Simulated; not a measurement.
A geometry optimisation was started from the structure below. ZrH4, start shape: square planar.

```xyz
5

Zr     0.0000     0.0000     0.0000
H      2.0697     0.0000     0.0000
H      0.0000     2.0697     0.0000
H     -2.0697     0.0000     0.0000
H      0.0000    -2.0697     0.0000
```
Charge 0, spin multiplicity 1.

Level of theory: CCSD(T)/def2-TZVP with def2 ECPs, restricted, no frozen orbitals.

After 4 energy evaluations the energy has fallen by 10.1 kcal/mol and the intended bonds are there, in a shape that is square planar. The end point (D4h): saddle of order 4, 1307i, 934i, 775i, 775i cm⁻¹. The lowest imaginary mode moves mainly H2, H3, H4, H5. The symmetry of the start probably held the run here.
Followed downhill from there, the structure relaxes by a further 64.2 kcal/mol and now the bonds are those of the previous point, in a shape that is tetrahedral (now against before: H–Zr 1.85 against 1.92 Å; sorted bond angles differing by up to 71°). The end point (Td): minimum.

Final distances Zr1–H2 1.848 Å, Zr1–H3 1.848 Å, Zr1–H4 1.848 Å, Zr1–H5 1.848 Å; angles at Zr1 109, 109, 109, 109, 109, 109°.

Frozen orbitals beyond the core potentials: 0. Bonds are judged by distance (1.2 times the sum of covalent radii, 1.32 for bridging hydrogen, 1.5 where pieces are held stiffly; atoms across a flat four-ring of two O, N, S or halogen bridges, and doubly bridged s-block atoms, are not joined).
